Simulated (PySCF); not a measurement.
Isomers of C3H8Sn. Level of theory: PBE0-D3(BJ)/def2-SVP geometry optimisation, gas phase, def2 core potentials past Kr in PySCF 2.14.0. One conformer each; no zero-point energy, no entropy. No frequencies were run at this level. Point groups hold within 0.08 Å.

**Question.** Rank from lowest to highest electronic energy at this level (kcal/mol).
A. SnH2Me(vinyl), `[SnH2]([CH]=C)[CH3]`
B. Sn(eta1-allyl)H3, `[H][Sn]([H])([H])[CH2]C=C`

**Answer.** B (0.0), A (1.3).

Neighbours under 2.5 kcal/mol apart ([H][Sn]([H])([H])[CH2]C=C and [H][Sn]([H])([CH3])[CH]=C) can change places with a better method, another conformer or zero-point energy.

```tsv
SMILES	E (Eh)	E rel (kcal/mol)	dipole (D)	point group	A, B, C (MHz)
[H][Sn]([H])([H])[CH2]C=C	-333.14622	0.0	0.48	C1	12951, 1594, 1532
[H][Sn]([H])([CH3])[CH]=C	-333.14419	1.3	0.67	near Cs	9515, 2280, 1919
```

**Question.** How do the relative energies change in single points at PBE0/pcSseg-1 (def2-TZVP on Sn) (no added dispersion term) on the same geometries?

**Answer.** 
```tsv
SMILES	PBE0-D3(BJ)/def2-SVP (kcal/mol)	PBE0/pcSseg-1 (def2-TZVP on Sn) (kcal/mol)	shift
[H][Sn]([H])([H])[CH2]C=C	0.0	0.9	+0.9
[H][Sn]([H])([CH3])[CH]=C	1.3	0.0	-1.3
```

Each column counts from its own lowest isomer. [H][Sn]([H])([CH3])[CH]=C becomes the lowest; the largest shift is 1.3 kcal/mol.

**Question.** As an exercise, what shares would exp(−E/RT) give at 298.15 K from these electronic energies alone (no entropy, no degeneracies)?

**Answer.** RT = 0.592 kcal/mol: [H][Sn]([H])([H])[CH2]C=C 89.5 %, [H][Sn]([H])([CH3])[CH]=C 10.5 %.

Wall-clock times with 12 atoms in the input: PBE0/pcSseg-1 Sn:def2-TZVP NMR shielding (2 runs), 8.2 to 9.5 s each; PBE0-D3(BJ)/def2-SVP geometry optimisation (2 runs), 22 to 25 s each. They ran on one thread (processor not recorded). Each time covers all that its run computed.
